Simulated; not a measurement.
```xyz
11

C     0.937    0.383   -2.191
O     0.093    0.771   -1.132
In   -0.089   -0.282    0.517
C    -1.237   -0.011    2.274
F     1.092   -1.838    0.304
H     1.473   -0.553   -2.000
H     1.681    1.168   -2.378
H     0.347    0.256   -3.106
H    -1.033    0.974    2.694
H    -0.970   -0.786    2.991
H    -2.295   -0.082    2.027
```

Charge 0, multiplicity 1. In: def2 effective core potential.

List the PBE/def2-TZVPP orbital energies in eV. (Best estimate.)

Computed: Occupied: -657.86, -509.79, -269.61, -269.60, -122.01, -79.80, -79.51, -79.45, -26.87, -24.30, -19.22, -18.94, -18.89, -18.87, -18.67, -17.21, -15.79, -11.28, -10.48, -10.47, -10.29, -10.14, -9.37, -8.07, -7.97, -7.55, -6.41, -6.04. Lowest empty: -2.11, -1.57, 0.01, 0.22, 1.21, 1.35, 1.79, 2.49.
